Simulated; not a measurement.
Ionisation of the lawrencium ion Lr+, [Rn] 5f14 7s2, to [Rn] 5f14 7s1 as the strength of local exchange is varied. Method: Dirac Kohn-Sham, Slater X-alpha exchange (alpha = 2/3 is LDA exchange), no correlation, spin-unpolarised, spherical densities, finite nucleus; Fermi nuclear charge, rms radius 5.95 fm (estimated from 0.836 A^(1/3) + 0.57 fm); computed with a radial shooting solver on a logarithmic mesh with Libxc functionals.

| alpha | E(Lr+) (hartree) | exchange (hartree) | IE (eV) | -e of the level emptied (eV) | <r> of it (bohr) |
|---|---|---|---|---|---|
| 0.655 | -37687.1201 | -554.5801 | 13.974 | 10.609 (7s1/2) | 3.216 |
| 0.667 | -37697.2818 | -564.9020 | 14.063 | 10.695 (7s1/2) | 3.207 |
| 0.853 | -37855.1596 | -725.6306 | 15.483 | 12.065 (7s1/2) | 3.089 |
| 0.957 | -37943.7393 | -816.1052 | 16.305 | 12.865 (7s1/2) | 3.027 |
| 0.992 | -37973.5988 | -846.6507 | 16.586 | 13.139 (7s1/2) | 3.006 |
| 0.995 | -37976.1593 | -849.2712 | 16.610 | 13.162 (7s1/2) | 3.005 |
| 1.035 | -38010.3169 | -884.2453 | 16.935 | 13.479 (7s1/2) | 2.982 |

NIST Atomic Spectra Database: 14.54 +/- 0.04 eV (theoretical). The Delta-SCF value meets it near alpha = 0.73. Spin polarisation and multiplet splitting are left out, so open shells lie too high by an amount that depends on their filling.

Beside tabulated values, note that spin-unpolarised runs miss the spin-polarisation part of the exchange energy of open shells.

Time and hardware: 14 timed runs behind this took 0.15 s of wall time each, on one thread (processor not recorded).
